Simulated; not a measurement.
The protactinium ion Pa68+, configuration [Ar] 3d5 (the NIST ground configuration).

All-electron calculation, Dirac Kohn-Sham, PBE, spin-unpolarised, spherical densities, point nucleus; open shells are shared between the two j in proportion to 2j + 1. Program: a radial shooting solver on a logarithmic mesh with Libxc functionals.

Energy parts (eV):
part                       energy
total                  -609769.03
kinetic                 767521.15
electron-nucleus      -1444011.46
Hartree                  74245.03
exchange-correlation     -7523.76

Orbitals (lengths in bohr, moments of r in powers of bohr; r(90%) holds 90 % of the orbital's charge):
1s1/2: occ. 2; eigenvalue (eV) -117928.7; r(90%) 0.0256; <r^2> 0.0002694; small-component weight 1.24e-01
2s1/2: occ. 2; eigenvalue (eV) -25978.21; r(90%) 0.0903; <r^2> 0.003937; small-component weight 2.95e-02
2p1/2: occ. 2; eigenvalue (eV) -25256.65; r(90%) 0.0783; <r^2> 0.002719; small-component weight 2.95e-02
2p3/2: occ. 4; eigenvalue (eV) -21590.91; r(90%) 0.0914; <r^2> 0.003855; small-component weight 2.52e-02
3s1/2: occ. 2; eigenvalue (eV) -9796.647; r(90%) 0.211; <r^2> 0.02374; small-component weight 1.10e-02
3p1/2: occ. 2; eigenvalue (eV) -9501.665; r(90%) 0.202; <r^2> 0.02115; small-component weight 1.09e-02
3p3/2: occ. 4; eigenvalue (eV) -8573.197; r(90%) 0.224; <r^2> 0.02619; small-component weight 9.68e-03
3d3/2: occ. 2; eigenvalue (eV) -8157.454; r(90%) 0.198; <r^2> 0.01919; small-component weight 9.46e-03
3d5/2: occ. 3; eigenvalue (eV) -7959.510; r(90%) 0.203; <r^2> 0.02050; small-component weight 9.17e-03

The highest occupied level is 3d5/2 at -7959.5 eV. Summed over all electrons, <r^2> = 0.3237 bohr^2, which gives a Langevin (diamagnetic) susceptibility term of -0.256 x 10^-6 cm^3/mol. For comparison, the ionisation energy in NIST's Atomic Spectra Database is 8040 eV (theoretical). In exact Kohn-Sham theory the highest level is minus the ionisation energy, but local and semilocal functionals leave it too shallow, through self-interaction and a potential that decays too fast; potentials with the right tail come closer. The density falls to 0.001 e/bohr^3 at r = 0.49 bohr.

Beside tabulated values, note that spin-unpolarised runs miss the spin-polarisation part of the exchange energy of open shells.

The calculation behind this took 0.08 s of wall time on one thread (processor not recorded).
